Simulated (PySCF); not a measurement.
# SMILES [O-][W](=[O])(=[O])[O-], [O4W]2-: shieldings with and without spin–orbit coupling

Geometry:
```json
{"atom": "O1", "x (Å)": "-0.514", "y (Å)": "-1.594", "z (Å)": "-1.300"}
{"atom": "W2", "x (Å)": "-0.041", "y (Å)": "-0.167", "z (Å)": "-0.324"}
{"atom": "O3", "x (Å)": "-1.250", "y (Å)": "0.095", "z (Å)": "0.972"}
{"atom": "O4", "x (Å)": "0.027", "y (Å)": "1.282", "z (Å)": "-1.375"}
{"atom": "O5", "x (Å)": "1.571", "y (Å)": "-0.452", "z (Å)": "0.407"}
```

Total charge -2.

Calculated values (PySCF integrals, density fitting): GIAO shieldings, PBE0/pcJ-1 (dyall-v2z on W), gas phase, Gaussian nuclear model, PBE0-D3(BJ)/def2-SVP geometry. The ion is multiply charged and computed without its medium. The highest orbital is unbound, so the values hang on the basis.

Equivalent atoms are averaged.

Isotropic shieldings, without relativity:
```tsv
atoms	σ (ppm)
W2	475
O1/O3/O4/O5	-242.2
```

Question: How do these values change with scalar relativity and with spin–orbit coupling?

Answer: 
| atoms | place against the nearest atom past Zn | scalar change | spin change | σ, full (ppm) |
| --- | --- | --- | --- | --- |
| W2 | itself | +528 | +3439 | 4443 |
| O1/O3/O4/O5 | bonded | +88.2 | +0.2 | -153.8 |

Scalar change: spin-free X2C less non-relativistic. Spin change: spin–orbit X2C less spin-free X2C; at a heavy nucleus it also holds the spin-dependent field terms, which shield all compounds of the element alike (a few ppm at F already).

Question: How much does spin–orbit coupling lower the total energy, and what happens to the HOMO–LUMO gap?

Answer: With screened-nuclear spin–orbit coupling the energy falls by 325.4 eV, nearly all of it in the cores of the heavy atoms; the gap goes from 6.56 to 6.55 eV.

Time and hardware: 3 timed runs behind this (PBE0/pcJ-1 W:dyall-v2z NMR shielding; inputs of 5 atoms) needed 70 s to 5.4 min of wall time each, on one thread of Intel Xeon Platinum 8488C. The hosts were shared, so the times are rough.
